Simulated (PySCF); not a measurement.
The aim was a calculation of C3H10BO3 (SMILES COB(OC)[OH+]C), charge +1, singlet, at a GFN2-xTB geometry with CCSD/STO-3G in PySCF.

PySCF was given this input:
```python
from pyscf import gto, scf, cc

mol = gto.M(
    atom='''
C     0.156834    2.534257   -0.347859
O    -0.537084    1.317305   -0.096185
B    -0.124838    0.080010    0.000554
O    -0.802504   -1.025435    0.180717
C    -2.222883   -1.163896    0.268448
O     1.380329   -0.199755   -0.135851
C     1.905510   -1.529007    0.093276
H     0.844608    2.428267   -1.187666
H     0.694947    2.851687    0.547406
H    -0.598752    3.279958   -0.591039
H    -2.715287   -0.194729    0.222363
H    -2.446431   -1.658715    1.212787
H    -2.547655   -1.791822   -0.560504
H     1.948700    0.470369    0.276337
H     2.911386   -1.573423   -0.321513
H     1.914593   -1.770253    1.155556
H     1.255388   -2.226431   -0.429140
''',
    basis='sto-3g',
    spin=0,
    verbose=4,
)

mf = scf.RHF(mol)
mf.kernel()

mycc = cc.CCSD(mf)
mycc.kernel()
print('E(CCSD) = %.10f' % mycc.e_tot)
```

Output, abridged:

```
Traceback (most recent call last):
  File "input.py", line 3, in <module>
  File "site-packages/pyscf/gto/mole.py", line 119, in M
  File "site-packages/pyscf/gto/mole.py", line 2604, in build
  File "site-packages/pyscf/gto/mole.py", line 2392, in nelec
RuntimeError: Electron number 57 and spin 0 are not consistent
Note mol.spin = 2S = Nalpha - Nbeta, not 2S+1
```

Problem. Diagnose this run.

Solution. The charge was left out. The program stops before any SCF cycle: `RuntimeError: Electron number 57 and spin 0 are not consistent`. Mend: charge=1.
```diff
     basis='sto-3g',
+    charge=1,
     spin=0,
```
The mended run converges to -364.33245 Eh.
